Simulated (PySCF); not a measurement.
PySCF input:

```python
from pyscf import gto, scf, dft

mol = gto.M(
    atom='''
    Ge   -0.00000000   -0.00000000   -1.22905116
    Br    0.00000000    0.00000000    1.12370392
    ''',
    basis='def2-tzvpd',
    charge=0,
    spin=1,
    symmetry='C2v',
    verbose=4,
)

mf = scf.UHF(mol).density_fit(auxbasis='def2-universal-jkfit')
mf.conv_tol = 1e-9
mf.max_cycle = 100
mf.max_memory = 1500
mf.kernel()
if not mf.converged:
    mf = mf.newton()
    mf.kernel(mf.make_rdm1())
mf.analyze()
```

Predict the final energy.

-4647.80690 Eh (HF/def2-TZVPD).
